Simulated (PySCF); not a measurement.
Compound: C9H9F.
SMILES with atom numbers: `[CH:1]#[C:2][C@H:3]1[CH2:4][C:5](=[CH:6]\[F:7])/[C:8]1=[CH:9]/[CH3:10]`

NICS = −σ at a ghost point: NICS(0) at the centroid of the ring atoms, NICS(1) 1 Å to either side along the normal of their mean plane, zz for the tensor component along that normal. Level: GIAO PBE0/pcSseg-1 (PySCF, non-relativistic, gas phase) on the GFN2-xTB geometry, one conformer.

Ring bond lengths (Å), with Mayer bond orders in brackets: C3–C4 1.554 (1.02), C4–C5 1.507 (1.04), C5–C8 1.457 (1.01), C8–C3 1.524 (0.97).

Task: Give the NICS values of each ring in ppm.

Result: 
```json
{"ring": "C3–C4–C5–C8", "type": "4-membered carbocycle; formal bonds all single", "NICS(0)": "0.8", "NICS(1), two faces": "-1.8 / -0.9", "NICS(1)zz, two faces": "0.8 / 3.5", "rms pucker (Å)": "0.01", "centre to ring atoms, mean (Å)": "1.07"}
```

Task: What do they say, and how far can they be read as aromaticity?

Result: 
- C3–C4–C5–C8: mean NICS(1)zz 2.2 ppm, near zero. C3, C4 have four or more neighbours, and the NICS criterion for π rings isn't applied.

Task: At the first NICS(1) probe listed for ring C3–C4–C5–C8, 1 Å off the ring, what do the in-plane components average?

Result: The isotropic value is a third of the trace: (3 × -1.8 − (0.8))/2 = -3.1 ppm.

Task: List the ring angles and the Hirshfeld charges of the ring atoms.

Result: 
- C3–C4–C5–C8: C3 87.9° (-0.012 e), C4 88.4° (-0.061 e), C5 92.2° (-0.033 e), C8 91.4° (-0.009 e); sum 359.9° against 360° for a flat convex ring.

Task: How shielded are the nuclei of the rings and their hydrogens (means over atoms taken as equivalent)?

Result: 
| atoms | environment | σ isotropic (ppm) | principal values of the symmetric part, first atom (ppm) |
| --- | --- | --- | --- |
| C3 | allylic carbon | 158.2 | 146.9, 160.8, 166.8 |
| C4 | allylic carbon | 154.2 | 136.0, 155.3, 171.3 |
| C5 | fully substituted alkene carbon | 60.1 | -31.6, 72.9, 139.0 |
| C8 | fully substituted alkene carbon | 45.6 | -53.8, 61.8, 128.9 |
| H on C3 | methine hydrogen | 28.16 | 24.7, 27.1, 32.7 |
| H on C4 | methylene hydrogen | 28.86 | 25.3, 28.4, 32.8 |
| H on C4 | methylene hydrogen | 28.60 | 25.0, 27.2, 33.6 |

Timing: the PBE0/pcSseg-1 NMR shielding run behind this (19 atoms in its input) took 77 s (wall time) on one thread of Arm Neoverse N1, with a peak memory of 0.99 GiB. The machine was shared, so the time is rough.
